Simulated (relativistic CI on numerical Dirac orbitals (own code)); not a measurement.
## Ds XCII: computed level list

These numbers are calculated, not measured: Dirac-Coulomb-Breit CI, KLI orbitals optimised for each configuration, model QED, unscaled Slater integrals (own radial code, finite nucleus).

CI space (outside the closed core [Ne]): 3s2 3p6 3d, 3s2 3p5 3d2, 3s 3p6 3d2, 3s2 3p6 4s, 3s2 3p6 4p, 3s2 3p6 4d, 3s2 3p5 3d 4s, 3s2 3p6 4f, 3s2 3p5 3d 4p, 3p6 3d3, 3p5 3d4, 3p5 3d3 4s. Double excitations out of closed p, d and f shells are left out; levels of such configurations are missing from the list, as are those of other unlisted configurations, and high levels can miss mixing partners. These lack a partner that the ground configuration has and come out too high: 3s2 3p5 3d 4p.

The lowest level is 3s2 3p6 3d 2D_3/2, with 100 % of that term; Hund's rules for 3s2 3p6 3d give 2D with J = 3/2, in agreement.

```tsv
No.	Configuration	Term	J	E (eV)	%	Landé g	Lifetime (s)
1	3s2 3p6 3d	2D	3/2	0.00	100	0.767	
2	3s2 3p5 3d2	4D°	3/2	431.71	32	0.907	1.09e-10
3	3s2 3p5 3d2	4D°	1/2	441.02	73	0.189	1.46e-11
4	3s2 3p5 3d2	4F°	5/2	442.91	31	0.971	2.96e-11
5	3s2 3p5 3d2	2G°	7/2	443.43	36	0.994	4.03e-02
6	3s2 3p6 3d	2D	5/2	482.66	100	1.170	1.63e-09
7	3s2 3p5 3d2	2P°	3/2	488.55	38	1.286	5.95e-11
8	3s2 3p5 3d2	4D°	5/2	902.98	48	1.209	6.38e-10
9	3s2 3p5 3d2	4G°	9/2	906.95	69	1.141	1.13e-09
10	3s2 3p5 3d2	4F°	7/2	914.84	49	1.196	3.06e-11
11	3s2 3p5 3d2	2H°	11/2	923.22	77	1.101	2.36e-06
12	3s2 3p5 3d2	4D°	3/2	923.37	49	1.081	6.55e-12
13	3s2 3p5 3d2	4P°	5/2	924.95	40	1.201	2.02e-11
14	3s2 3p5 3d2	2G°	7/2	927.76	42	1.074	1.44e-10
15	3s2 3p5 3d2	2S°	1/2	941.65	37	1.589	9.07e-11
16	3s2 3p5 3d2	2G°	7/2	947.44	36	1.083	5.90e-11
17	3s2 3p5 3d2	4D°	5/2	951.17	51	1.238	4.54e-11
18	3s2 3p5 3d2	2G°	9/2	953.99	66	1.067	5.39e-08
19	3s2 3p5 3d2	4S°	3/2	958.76	39	1.453	5.31e-11
20	3s2 3p5 3d2	2D°	3/2	988.90	49	0.859	1.27e-13
21	3s2 3p5 3d2	2F°	5/2	996.23	80	0.874	1.16e-13
22	3s2 3p5 3d2	2P°	1/2	1005.45	73	0.597	1.10e-13
23	3s2 3p5 3d2	4G°	11/2	1386.80	77	1.201	8.57e-10
24	3s2 3p5 3d2	2D°	5/2	1403.20	53	1.185	6.36e-11
25	3s2 3p5 3d2	4F°	9/2	1405.29	53	1.187	8.18e-10
26	3s2 3p5 3d2	2F°	7/2	1412.60	51	1.215	1.03e-12
27	3s2 3p5 3d2	2P°	1/2	1426.10	60	1.064	2.10e-10
28	3s2 3p5 3d2	2F°	7/2	1448.00	48	1.164	3.51e-13
29	3s2 3p5 3d2	2P°	3/2	1465.53	50	1.252	2.98e-12
30	3s2 3p5 3d2	2D°	5/2	1482.01	59	1.147	9.76e-14
31	3s2 3p5 3d2	2P°	3/2	1484.69	62	1.254	1.26e-13
32	3s2 3p5 3d2	4G°	5/2	3055.97	48	0.732	3.03e-14
33	3s2 3p5 3d2	2P°	1/2	3133.01	53	0.616	9.37e-15
34	3s2 3p5 3d2	2D°	3/2	3138.49	47	0.789	4.70e-15
35	3s 3p6 3d2	4F	3/2	3475.82	71	0.510	4.25e-15
36	3s 3p6 3d2	4F	5/2	3492.90	34	1.010	4.21e-15
37	3s2 3p5 3d2	4G°	7/2	3526.84	50	0.987	1.78e-12
38	3s 3p6 3d2	4P	1/2	3530.05	45	2.018	4.22e-15
39	3s2 3p5 3d2	2D°	5/2	3531.12	24	1.033	2.11e-13
40	3s2 3p5 3d2	4D°	3/2	3541.67	40	1.124	5.34e-13
41	3s2 3p5 3d2	4P°	1/2	3547.82	49	1.752	5.91e-12
42	3s2 3p5 3d2	2H°	9/2	3548.69	57	0.980	5.93e-12
43	3s2 3p5 3d2	2D°	5/2	3598.46	32	1.117	7.32e-15
44	3s2 3p5 3d2	2F°	7/2	3605.35	53	1.073	7.61e-15
45	3s2 3p5 3d2	2P°	3/2	3616.40	38	1.306	7.11e-15
46	3s 3p6 3d2	4F	7/2	3952.08	83	1.177	4.24e-15
47	3s 3p6 3d2	4F	5/2	3957.62	57	1.150	4.26e-15
48	3s 3p6 3d2	4P	3/2	3970.13	83	1.514	4.26e-15
49	3s 3p6 3d2	2G	9/2	3978.43	76	1.131	4.22e-15
50	3s 3p6 3d2	2F	5/2	3986.19	56	1.076	4.24e-15
51	3s 3p6 3d2	2G	7/2	3994.46	74	0.925	4.26e-15
52	3s 3p6 3d2	2P	3/2	4000.90	55	1.090	4.24e-15
53	3s 3p6 3d2	2P	1/2	4010.96	68	1.287	4.24e-15
54	3s2 3p5 3d2	4D°	7/2	4013.65	41	1.224	4.04e-12
55	3s2 3p5 3d2	2G°	9/2	4025.29	41	1.104	5.83e-12
56	3s2 3p5 3d2	2P°	3/2	4033.26	30	1.288	5.60e-12
57	3s2 3p5 3d2	2F°	5/2	4039.82	39	1.062	5.68e-12
58	3s2 3p5 3d2	2P°	1/2	4078.46	71	0.616	3.55e-12
59	3s 3p6 3d2	4F	9/2	4434.23	76	1.249	4.25e-15
60	3s 3p6 3d2	2D	5/2	4459.30	49	1.319	4.25e-15
61	3s 3p6 3d2	2F	7/2	4471.95	63	1.079	4.28e-15
62	3s 3p6 3d2	2D	3/2	4481.06	45	1.036	4.27e-15
63	3s 3p6 3d2	2S	1/2	4509.26	63	1.914	4.26e-15
64	3s2 3p6 4s	2S	1/2	5045.41	100	1.977	1.07e-12
65	3s2 3p6 4p	2P°	1/2	5209.23	100	0.641	6.85e-15
66	3s2 3p5 3d 4s	4P°	1/2	5454.14	79	2.206	1.72e-14
67	3s2 3p5 3d 4s	4P°	3/2	5473.91	50	1.400	6.25e-14
68	3s2 3p5 3d 4s	2F°	7/2	5474.78	52	1.170	1.34e-12
69	3s2 3p5 3d 4s	2F°	5/2	5478.05	40	1.000	8.25e-15
70	3s2 3p5 3d 4s	2P°	1/2	5478.46	56	0.542	4.81e-15
```

Energies count from the lowest computed level; ° marks odd parity; lifetimes are radiative, by E1, M1, E2, M2, E3 decay to levels of this space only.

The mean weight of the leading LS term, summed over parents, in these 70 levels is 56 %, and that of the leading jj configuration (from the same eigenvectors) 100 %, so jj coupling describes them better and the LS labels are nominal.

At this charge energies of transitions that change n are usually good to better than 1 %, and those within a shell (Δn = 0) to a few per cent.

LS names give the leading component of a level, which can be under half, so a name can repeat, a term be missing and a line seem to break the LS rules.

Cost: the calculation behind this took 0.47 s of wall time on one thread of Arm Neoverse V2. The host was shared, so the time is rough.
